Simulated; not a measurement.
Values are calculated unless marked as measured or tabulated.
The curium ion Cm2+, 94 electrons, occupied as [Rn] 5f7 6d1 (not the ground configuration).

Level of theory: scalar-relativistic Kohn-Sham, r2SCAN, spin-polarised, spherical densities, finite nucleus; open shells are filled with parallel spins first (spin-orbit coupling, left out, can overturn this in heavy ions); meta-GGA in the generalised Kohn-Sham scheme; Fermi nuclear charge, rms radius 5.8153 fm (a radial shooting solver on a logarithmic mesh with Libxc functionals).

Energy parts (eV):
part                       energy
total                  -849065.06
kinetic                1016084.34
electron-nucleus      -2163802.95
Hartree                 312532.81
exchange-correlation    -13879.27

Orbitals (lengths in bohr, moments of r in powers of bohr):
orbital  occ.  eigenvalue (eV)      <r>       <r^4>
1s up       1        -128856.6  0.01280   1.558e-07
1s down     1        -128856.6  0.01280   1.558e-07
2s up       1        -24546.27  0.05370  0.00002087
2s down     1        -24546.25  0.05370  0.00002087
2p up       3        -20085.87  0.05065  0.00001987
2p down     3        -20085.85  0.05065  0.00001987
3s up       1        -6311.525   0.1386   0.0007330
3s down     1        -6310.327   0.1386   0.0007328
3p up       3        -5081.836   0.1438   0.0009046
3p down     3        -5080.574   0.1438   0.0009044
3d up       5        -4079.190   0.1312   0.0007043
3d down     5        -4078.220   0.1312   0.0007039
4s up       1        -1669.553   0.2987     0.01445
4s down     1        -1668.987   0.2988     0.01447
4p up       3        -1267.143   0.3233     0.02047
4p down     3        -1266.788   0.3234     0.02047
4d up       5        -883.7774   0.3349     0.02548
4d down     5        -883.3248   0.3349     0.02544
4f up       7        -487.2600   0.3276     0.02752
4f down     7        -486.2667   0.3276     0.02739
5s up       1        -393.1128   0.6166      0.2519
5s down     1        -389.6941   0.6139      0.2476
5p up       3        -267.2503   0.6950      0.4172
5p down     3        -262.4871   0.6915      0.4099
5d up       5        -139.1339   0.8066      0.8198
5d down     5        -133.3052   0.8032      0.8145
5f up       7         -22.4499    1.199       6.299
5f down     0         -16.6338    1.243       8.148
6s up       1         -72.6748    1.344       5.837
6s down     1         -67.7617    1.367       6.324
6p up       3         -41.8060    1.657       14.09
6p down     3         -38.1848    1.692       15.41
6d up       1         -14.9676    2.533       89.64
6d down     0         -12.1151    2.626       112.3

The highest occupied level is 6d up at -14.968 eV. The configuration is held as typed, so some empty levels lie below it. Spin moment in Bohr magnetons: 8.

Cost: the run behind this took 0.23 s (wall time) on one thread (processor not recorded).
